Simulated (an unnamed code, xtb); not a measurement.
## Two isomers of C5H4F2O

Structure I is `FC1(F)C=COC=C1`, a singlet and structure II is `C=C/C(=C\F)C(=O)F`, a singlet. Both are isolated molecules in the gas phase, relaxed with PBE0-D3(BJ)/def2-SVP, each in the lowest conformer that the search found.

Runs give these differences E(II) − E(I): GFN2-xTB +19.69 kcal/mol; HF/STO-3G +28.95 kcal/mol (at GFN2-xTB geometries); r2SCAN-D4/def2-SVP −0.44 kcal/mol (at GFN2-xTB geometries).

Problem. Estimate which is lower in electronic energy at CCSD(T)/def2-SVP + ΔMP2/def2-TZVPP, and by roughly how much.

Solution. Too close to call at this level: CCSD(T)/def2-SVP + ΔMP2/def2-TZVPP gives E(II) − E(I) = +0.22 kcal/mol.

How the difference moves with the method:

```json
{"level": "GFN2-xTB", "geometry": "GFN2-xTB", "E(II) − E(I) (kcal/mol)": "+19.69", "departure from the last row (kcal/mol)": "+19.47", "job, with rough time for the two": "optimisation"}
{"level": "HF/STO-3G", "geometry": "GFN2-xTB", "E(II) − E(I) (kcal/mol)": "+28.95", "departure from the last row (kcal/mol)": "+28.73", "job, with rough time for the two": "single point, 0.32 s"}
{"level": "r2SCAN-D4/def2-SVP", "geometry": "GFN2-xTB", "E(II) − E(I) (kcal/mol)": "−0.44", "departure from the last row (kcal/mol)": "−0.66", "job, with rough time for the two": "single point, 3.3 s"}
{"level": "PBE0-D3(BJ)/def2-SVP", "geometry": "PBE0-D3(BJ)/def2-SVP", "E(II) − E(I) (kcal/mol)": "+1.84", "departure from the last row (kcal/mol)": "+1.62", "job, with rough time for the two": "optimisation, 21 s"}
{"level": "HF/def2-SVP", "geometry": "PBE0-D3(BJ)/def2-SVP", "E(II) − E(I) (kcal/mol)": "−1.00", "departure from the last row (kcal/mol)": "−1.22", "job, with rough time for the two": "part of the CCSD(T) run"}
{"level": "MP2/def2-SVP", "geometry": "PBE0-D3(BJ)/def2-SVP", "E(II) − E(I) (kcal/mol)": "−2.85", "departure from the last row (kcal/mol)": "−3.07", "job, with rough time for the two": "part of the CCSD(T) run"}
{"level": "CCSD(T)/def2-SVP", "geometry": "PBE0-D3(BJ)/def2-SVP", "E(II) − E(I) (kcal/mol)": "−3.06", "departure from the last row (kcal/mol)": "−3.28", "job, with rough time for the two": "single point"}
{"level": "CCSD(T)/def2-SVP + ΔMP2/def2-TZVPP", "geometry": "PBE0-D3(BJ)/def2-SVP", "E(II) − E(I) (kcal/mol)": "+0.22", "departure from the last row (kcal/mol)": "", "job, with rough time for the two": "single point, 59 s"}
```

As drawn, II has 1 C=O in place of 2 C–O. Structure I has a 6-membered ring, II no ring.

The largest departure from CCSD(T)/def2-SVP + ΔMP2/def2-TZVPP is that of HF/STO-3G, 28.73 kcal/mol. The last row adds to CCSD(T) the change of the MP2 difference between the two basis sets, here +3.28 kcal/mol, a large step that makes the value less sure.

With thermal terms from frequencies at re-optimised GFN2-xTB minima (ideal gas, soft modes damped towards free rotors, one conformer each, 298.15 K, 1 atm): on the last row, ΔE + ΔZPE = −1.11, ΔH = −0.14, ΔG = −2.96 kcal/mol.

The correlated steps freeze 8 core orbitals. Codes used: unnamed code, xtb 6.7.1; the last row on 4 threads of Arm Neoverse V2 on a shared host.
